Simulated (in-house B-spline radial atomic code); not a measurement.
# Ionising Lr IV (Lr3+) with different functionals

Computed with a B-spline radial code for spherical atoms: scalar-relativistic (spin-free X2C) Hamiltonian, Fermi nucleus of rms radius 5.94651 fm, spin-polarised at highest spin, spherical fractional occupations for the functionals, the average over the highest-spin determinants for Hartree-Fock. The ionisation energy is the difference of two self-consistent energies, [Rn] 5f14 → [Rn] 5f13, without Breit or QED terms; ε is the level of the shell that loses the electron (its least bound occupied spin orbital). There is no spin-orbit coupling in this Hamiltonian.

Hybrids are left out here: with spherical fractional occupations of an open shell their exact exchange keeps a self-interaction that integer-occupation calculations don't have.

```csv
method,rung,ΔSCF (eV),-ε(5f) (eV)
Hartree-Fock,Hartree-Fock,42.73,46.41
LDA VWN5,LDA,46.08,37.58
LDA PW92,LDA,46.07,37.57
LDA exchange-only,LDA,44.23,35.80
PBE,GGA,45.79,37.30
PBEsol,GGA,45.82,37.32
BLYP,GGA,45.56,37.08
RPBE,GGA,45.73,37.23
PW91,GGA,45.87,37.38
BP86,GGA,45.88,37.38
AM05,GGA,45.84,37.33
OLYP,GGA,46.18,37.63
TPSS,meta-GGA,45.68,37.19
SCAN,meta-GGA,45.95,37.48
r2SCAN,meta-GGA,45.95,37.47
M06-L,meta-GGA,45.80,37.31
revTPSS,meta-GGA,45.68,37.17
```

Problem. How do they compare with the NIST value?

Solution. NIST lists 43.6 eV ± 0.4 (semi-empirical, ground level to ground level). Errors run from -0.87 to +2.58 eV. The correlated functionals all miss on the same side by more than they spread, so the cause is common to them (spin-orbit coupling, Breit-QED terms, multiplet and fine-structure energies, or a listed next ion that isn't the cheapest removal here) and closeness doesn't rank the functionals. Hartree-Fock also lacks correlation.

Timing: 17 timed runs behind this took 0.46 to 5.1 s of wall time each (median 0.51 s), on one thread (processor not recorded).
